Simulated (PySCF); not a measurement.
Intended: H$_{5}$NOSi (SMILES N[SiH2]O), singlet, geometry from GFN2-xTB, CASSCF(6,4)/STO-3G in PySCF.

The PySCF input:
```python
from pyscf import gto, scf, mcscf
import numpy

mol = gto.M(
    atom='''
Si   -0.356417   -0.322180   -0.007987
N     1.316189   -0.688897    0.118564
O    -0.581642    1.296211   -0.099415
H    -0.991558   -0.838510    1.201633
H    -0.832482   -0.954064   -1.235695
H     1.905782   -0.499534   -0.675753
H     1.798942   -0.421924    0.961233
H    -1.451030    1.677138   -0.174217
''',
    basis='sto-3g',
    charge=0,
    spin=0,
    verbose=4,
)

mf = scf.RHF(mol)
mf.kernel()
mc = mcscf.CASSCF(mf, 25, 6)
mc.fix_spin_(ss=0.0)
mc.kernel()
occ = numpy.linalg.eigvalsh(mc.fcisolver.make_rdm1(mc.ci, mc.ncas, mc.nelecas))[::-1]
ss = mc.fcisolver.spin_square(mc.ci, mc.ncas, mc.nelecas)[0]
print('natural occupations', occ.round(4), ' <S^2>', round(ss, 4))
```

The log (banner, timings and long lists left out):

```
basis = sto-3g
ecp = {}

******** <class 'pyscf.scf.hf.RHF'> ********
method = RHF
initial guess = minao
damping factor = 0
level_shift factor = 0
DIIS = <class 'pyscf.scf.diis.CDIIS'>
diis_start_cycle = 1
diis_space = 8
diis_damp = 0
SCF conv_tol = 1e-09
SCF conv_tol_grad = None
SCF max_cycles = 50
direct_scf = True
direct_scf_tol = 1e-13
Set gradient conv threshold to 3.16228e-05
Initial guess from minao.
init E= -416.166817240496
  HOMO = -0.298065412617827  LUMO = 0.283812015207324  gap/eV = 15.83369
cycle= 1 E= -416.023012621479  delta_E= 0.144  |g|= 0.479  |ddm|= 3.21
  HOMO = -0.215234097521169  LUMO = 0.517987471045345  gap/eV = 19.95198
cycle= 2 E= -416.103521940046  delta_E= -0.0805  |g|= 0.0987  |ddm|= 0.819
  HOMO = -0.311578827878626  LUMO = 0.501635403570215  gap/eV = 22.12869
cycle= 3 E= -416.107148694725  delta_E= -0.00363  |g|= 0.0188  |ddm|= 0.163
  HOMO = -0.313026182760988  LUMO = 0.501471981864865  gap/eV = 22.16362
cycle= 4 E= -416.107380119805  delta_E= -0.000231  |g|= 0.00237  |ddm|= 0.0539
  HOMO = -0.312656177955144  LUMO = 0.501835255772169  gap/eV = 22.16344
cycle= 5 E= -416.10738461428  delta_E= -4.49e-06  |g|= 0.000528  |ddm|= 0.00811
  HOMO = -0.312868577557679  LUMO = 0.501795531162608  gap/eV = 22.16814
cycle= 6 E= -416.107384848444  delta_E= -2.34e-07  |g|= 8.12e-05  |ddm|= 0.0021
  HOMO = -0.312838734951901  LUMO = 0.501794311723418  gap/eV = 22.16729
cycle= 7 E= -416.107384852728  delta_E= -4.28e-09  |g|= 2.08e-05  |ddm|= 0.000236
  HOMO = -0.312846784753155  LUMO = 0.501796389019019  gap/eV = 22.16757
cycle= 8 E= -416.107384853036  delta_E= -3.08e-10  |g|= 4.97e-06  |ddm|= 6.05e-05
  HOMO = -0.312845563364242  LUMO = 0.501795888738655  gap/eV = 22.16752
Extra cycle  E= -416.107384853052  delta_E= -1.59e-11  |g|= 1.99e-06  |ddm|= 1.05e-05
converged SCF energy = -416.107384853052
Traceback (most recent call last):
  File "input.py", line 25, in <module>
  File "site-packages/pyscf/mcscf/mc1step.py", line 870, in kernel
  File "site-packages/pyscf/mcscf/casci.py", line 878, in check_sanity
AssertionError
```

Diagnose this run.

The active space reaches past the basis. The run stops with an error: `AssertionError`. Mend: 4 orbitals.
```diff
 mf.kernel()
-mc = mcscf.CASSCF(mf, 25, 6)
+mc = mcscf.CASSCF(mf, 4, 6)
 mc.fix_spin_(ss=0.0)
```
The mended run converges to -416.12042 Eh.
